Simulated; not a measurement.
The table gives one normalised radial function P(r) = r R(r) of Hs11+ in [Rn] 5f11 (r in bohr). Calculated with a radial shooting solver on a logarithmic mesh with Libxc functionals: scalar-relativistic Kohn-Sham, PBE, spin-polarised, spherical densities, finite nucleus; open shells are filled with parallel spins first (spin-orbit coupling, left out, can overturn this in heavy ions); Fermi nuclear charge, rms radius 5.97 fm (estimated from 0.836 A^(1/3) + 0.57 fm).

r	P
0.001257	0.0000
0.001676	0.0000
0.002218	0.0000
0.002958	0.0000
0.003914	0.0000
0.005221	0.0000
0.006908	0.0001
0.009213	0.0004
0.01219	0.0010
0.01626	0.0026
0.02151	0.0067
0.02869	0.0170
0.03796	0.0403
0.05063	0.0914
0.067	0.1864
0.08936	0.3465
0.1182	0.5477
0.1577	0.7158
0.2086	0.6846
0.2783	0.3050
0.3682	-0.3587
0.4911	-1.0282
0.6498	-1.2959
0.8667	-1.0851
1.147	-0.6468
1.529	-0.2570
2.024	-0.0652
2.699	-0.0083
3.571	-0.0005

Which n and l does it have? It may be an empty orbital.

Answer. n = 5, l = 3: the number of nodes gives n - l - 1 = 1, the rise at small r (about r^(l+1), flatter next to the nucleus through relativity) gives l, and the extent must fit the shell. The curve is that of 5f up; the table hardly tells the two spins apart. 5f up: eigenvalue -224.67 eV, 1 radial node at r = 0.320 bohr, <r> = 0.748 bohr, 90 % of the charge inside 1.12 bohr.

Time and hardware: the calculation behind this took 3.8 s of wall time on one thread (processor not recorded).
